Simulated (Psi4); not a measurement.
Here is a job for Psi4.
```
memory 2 GB

molecule {
0 1
C    -0.01328681   -0.00656652    0.65800535
C     0.01328681    0.00656652   -0.65800535
H    -0.02089650    0.90169144    1.23822259
H    -0.02873771   -0.92622134    1.21982272
H     0.02873771    0.92622134   -1.21982272
H     0.02089650   -0.90169144   -1.23822259
}

set {
  basis aug-cc-pvdz
}

energy('cam-b3lyp')
print_variables()
```

Task: Give the total energy at the level CAM-B3LYP/aug-cc-pVDZ (Psi4 1.11).

Result: -78.5413 Eh

Task: What is the nuclear repulsion energy at this geometry? It depends only on the nuclear charges and positions, not on the functional or basis.

Result: 33.6665 Eh
